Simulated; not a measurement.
The numbers below are computed, except where a source is named.
Species: Bh III. Configuration: [Rn] 5f14 6d4 7s1.

Code: a radial shooting solver on a logarithmic mesh with Libxc functionals. Model: Dirac Kohn-Sham, LDA (Slater exchange, Perdew-Wang correlation), spin-unpolarised, spherical densities, point nucleus; open shells fill j = l - 1/2 first.

Energy parts (Ry):
total: -83727.9659
kinetic: 115651.3600
electron-nucleus: -228298.7886
Hartree: 30161.9374
exchange-correlation: -1242.4747

Orbitals (lengths in bohr, moments of r in powers of bohr; <r^-3> diverges for s and p1/2):
orbital  occ.  eigenvalue (Ry)  <r^-3>
1s1/2       2        -12499.22       -
2s1/2       2        -2485.236       -
2p1/2       2        -2405.064       -
2p3/2       4        -1786.839   62040
3s1/2       2        -657.3197       -
3p1/2       2        -621.4934       -
3p3/2       4        -473.5202   16480
3d3/2       4        -421.4784    2978
3d5/2       6        -394.8685    2062
4s1/2       2        -183.2111       -
4p1/2       2        -166.5274       -
4p3/2       4        -125.1412    4716
4d3/2       4        -100.2176   826.6
4d5/2       6        -93.25166   552.9
4f5/2       6        -60.41993   147.9
4f7/2       8        -58.41133   135.2
5s1/2       2        -45.94917       -
5p1/2       2        -38.81220       -
5p3/2       4        -27.36840    1294
5d3/2       4        -17.28837   200.5
5d5/2       6        -15.64004   131.0
5f5/2       6         -4.09342   23.11
5f7/2       8         -3.79264   20.57
6s1/2       2         -8.49468       -
6p1/2       2         -6.16006       -
6p3/2       4         -4.10303   215.3
6d3/2       4         -1.65591   18.26
6d5/2       0         -1.51191   11.16
7s1/2       1         -1.68195       -

The highest occupied level is 6d3/2 at -22.530 eV. The density falls to 0.001 e/bohr^3 at r = 4.01 bohr. For comparison, the ionisation energy in NIST's Atomic Spectra Database is 26.7 eV (semi-empirical). In exact Kohn-Sham theory the highest level is minus the ionisation energy, but local and semilocal functionals leave it too shallow, through self-interaction and a potential that decays too fast; potentials with the right tail come closer.

Beside tabulated values, note that spin-unpolarised runs miss the spin-polarisation part of the exchange energy of open shells.

Run time: the run behind this took 0.31 s of wall time on one thread (processor not recorded).
